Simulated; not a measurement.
The uranium ion U32+, configuration [Kr] 4d10 4f14. Method: non-relativistic Kohn-Sham, PBE, spin-polarised, spherical densities, point nucleus; relativity is left out, which matters for an element this heavy; computed with a radial shooting solver on a logarithmic mesh with Libxc functionals.

Unscreened Slater integrals over Kohn-Sham orbitals (eV). They are taken over the spin-up orbitals. Empty in this configuration: 5s.

\begin{tabular}{lr}
integral & value \\ \hline
F0(4f,4f) & 73.590 \\
F2(4f,4f) & 38.554 \\
F4(4f,4f) & 25.044 \\
F6(4f,4f) & 18.284 \\
F0(4f,4d) & 70.689 \\
F2(4f,4d) & 35.264 \\
F4(4f,4d) & 22.865 \\
G1(4f,4d) & 37.428 \\
G3(4f,4d) & 25.322 \\
G5(4f,4d) & 18.451 \\
F0(4f,4p) & 69.910 \\
F2(4f,4p) & 35.010 \\
G2(4f,4p) & 27.741 \\
G4(4f,4p) & 20.245 \\
F0(4f,4s) & 69.749 \\
G3(4f,4s) & 22.993 \\
F0(4f,5s) & 44.493 \\
G3(4f,5s) & 4.1328 \\
F0(4d,4d) & 69.121 \\
F2(4d,4d) & 35.468 \\
F4(4d,4d) & 24.035 \\
F0(4d,4p) & 68.405 \\
F2(4d,4p) & 35.301 \\
G1(4d,4p) & 43.467 \\
G3(4d,4p) & 27.880 \\
F0(4d,4s) & 68.227 \\
G2(4d,4s) & 33.289 \\
F0(4d,5s) & 44.086 \\
G2(4d,5s) & 4.4013 \\
F0(4p,4p) & 67.894 \\
F2(4p,4p) & 35.697 \\
F0(4p,4s) & 67.728 \\
G1(4p,4s) & 45.960 \\
F0(4p,5s) & 43.939 \\
G1(4p,5s) & 4.2165 \\
F0(4s,4s) & 67.598 \\
F0(4s,5s) & 43.894 \\
G0(4s,5s) & 3.0771 \\
F0(5s,5s) & 36.437 \\
\end{tabular}

Cost: the calculation behind this took 0.19 s (wall time) on one thread (processor not recorded).
